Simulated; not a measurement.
All-electron atom: B3+ in [He].

All-electron calculation, Dirac Kohn-Sham, LDA (Slater exchange, Perdew-Wang correlation), spin-unpolarised, spherical densities, finite nucleus; Fermi nuclear charge, rms radius 2.406 fm. Program: a radial shooting solver on a logarithmic mesh with Libxc functionals.

Energy parts (Ry):
| part | energy |
|---|---|
| total | -43.49820 |
| kinetic | 43.30401 |
| electron-nucleus | -93.02887 |
| Hartree | 11.48721 |
| exchange-correlation | -5.26054 |

Orbitals (lengths in bohr, moments of r in powers of bohr; <r^-3> diverges for s and p1/2; r(90%) holds 90 % of the orbital's charge):
orbital  occ.  eigenvalue (Ry)  r(90%)   <r^2>  <1/r>  <r^-3>  small-component weight
1s1/2       2        -16.84535   0.590  0.1459  4.651       -                2.88e-04

The highest occupied level is 1s1/2 at -229.19 eV. The electron density at the nucleus is 69.37 e/bohr^3. For comparison, the ionisation energy in NIST's Atomic Spectra Database is 259.37 eV (theoretical). In exact Kohn-Sham theory the highest level is minus the ionisation energy, but local and semilocal functionals leave it too shallow, through self-interaction and a potential that decays too fast; potentials with the right tail come closer. The density falls to 0.001 e/bohr^3 at r = 1.23 bohr.

The calculation behind this took 0.03 s of wall time on one thread (processor not recorded).
